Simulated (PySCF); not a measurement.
First hyperpolarisability: `S=Cc1ccccc1`, C7H6S

Geometry:
```json
{"atom": "S1", "x (Å)": "3.441", "y (Å)": "-0.965", "z (Å)": "0.060"}
{"atom": "C2", "x (Å)": "2.319", "y (Å)": "0.041", "z (Å)": "-0.548"}
{"atom": "C3", "x (Å)": "0.893", "y (Å)": "0.071", "z (Å)": "-0.238"}
{"atom": "C4", "x (Å)": "0.075", "y (Å)": "1.018", "z (Å)": "-0.877"}
{"atom": "C5", "x (Å)": "-1.288", "y (Å)": "1.074", "z (Å)": "-0.606"}
{"atom": "C6", "x (Å)": "-1.850", "y (Å)": "0.184", "z (Å)": "0.309"}
{"atom": "C7", "x (Å)": "-1.047", "y (Å)": "-0.763", "z (Å)": "0.952"}
{"atom": "C8", "x (Å)": "0.313", "y (Å)": "-0.820", "z (Å)": "0.682"}
{"atom": "H9", "x (Å)": "2.626", "y (Å)": "0.803", "z (Å)": "-1.284"}
{"atom": "H10", "x (Å)": "0.522", "y (Å)": "1.713", "z (Å)": "-1.594"}
{"atom": "H11", "x (Å)": "-1.916", "y (Å)": "1.813", "z (Å)": "-1.109"}
{"atom": "H12", "x (Å)": "-2.921", "y (Å)": "0.226", "z (Å)": "0.523"}
{"atom": "H13", "x (Å)": "-1.490", "y (Å)": "-1.458", "z (Å)": "1.669"}
{"atom": "H14", "x (Å)": "0.963", "y (Å)": "-1.550", "z (Å)": "1.171"}
```

Computed, not measured: PySCF 2.14.0, quadratic response CAM-B3LYP/def2-SVPD first hyperpolarisability, Taylor convention, gas phase. Geometry: PBE0-D3(BJ)/def2-SVP.

Task: Give β for the processes computed.

Result: In au, Taylor convention; the vector part is βᵢ = ⅓ Σⱼ (βᵢⱼⱼ + βⱼᵢⱼ + βⱼⱼᵢ); β∥ is 3/5 of the vector part along the dipole, the dipole points from − to +:
| process | λ (nm) | β vector norm | β∥ | β HRS | depolarisation ratio |
| --- | --- | --- | --- | --- | --- |
| static β(0;0,0) | ∞ | 1058.2 | 607.1 | 428.8 | 5.39 |
| second harmonic β(−2ω;ω,ω) | 1340 | 1369.3 | 787.0 | 554.7 | 5.38 |
| Pockels β(−ω;ω,0) | 1340 | 1147.8 | 658.9 | – | – |

Second harmonics within 0.3 eV of the first excitation or beyond it are left out.

Task: Which lowest excitations, dipole and polarisabilities go with it?

Result: S1 2.21 eV (f = 0.000); S2 4.27 eV (f = 0.393); S3 4.53 eV (f = 0.059); dipole 3.31 D; isotropic α 109.1 au static, 110.7 au at 1340 nm, 115.9 au at 670 nm.

A run of the PySCF calculation behind this (14 atoms in its input) took 43 s of wall time on one thread of Intel Xeon Platinum 8488C, with a peak memory of 0.94 GiB. The host was shared, so the time is rough.
